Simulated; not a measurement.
Q: Ionisation ladder of fermium, from Fm I to Fm VI. Each ion is in the ground configuration listed by NIST, and IE = E(next ion) - E(this ion). Calculated with a radial shooting solver on a logarithmic mesh with Libxc functionals: Dirac Kohn-Sham, PBE, spin-unpolarised, spherical densities, point nucleus; open shells fill j = l - 1/2 first.

| species | configuration | IE, Delta-SCF (eV) | -e(HOMO) (eV) | HOMO |
|---|---|---|---|---|
| Fm I | [Rn] 5f12 7s2 | 6.756 | 3.871 | 5f7/2 |
| Fm II | [Rn] 5f12 7s1 | 12.641 | 9.580 | 7s1/2 |
| Fm III | [Rn] 5f12 | 25.830 | 18.510 | 5f7/2 |
| Fm IV | [Rn] 5f11 | ? | 33.444 | 5f7/2 |
| Fm V | [Rn] 5f10 | ? | 49.941 | 5f7/2 |
| Fm VI | [Rn] 5f9 | ? | 67.728 | 5f7/2 |

Estimate the withheld Delta-SCF values.

A: Fm IV: 41.576 eV (NIST 39.3); Fm V: 58.735 eV (NIST 55); Fm VI: 77.096 eV (NIST 74).

Beside tabulated values, note that spin-unpolarised runs miss the spin-polarisation part of the exchange energy of open shells.

Cost: 7 timed runs behind this took 0.19 to 3.1 s of wall time each (median 0.2 s), on one thread (processor not recorded).
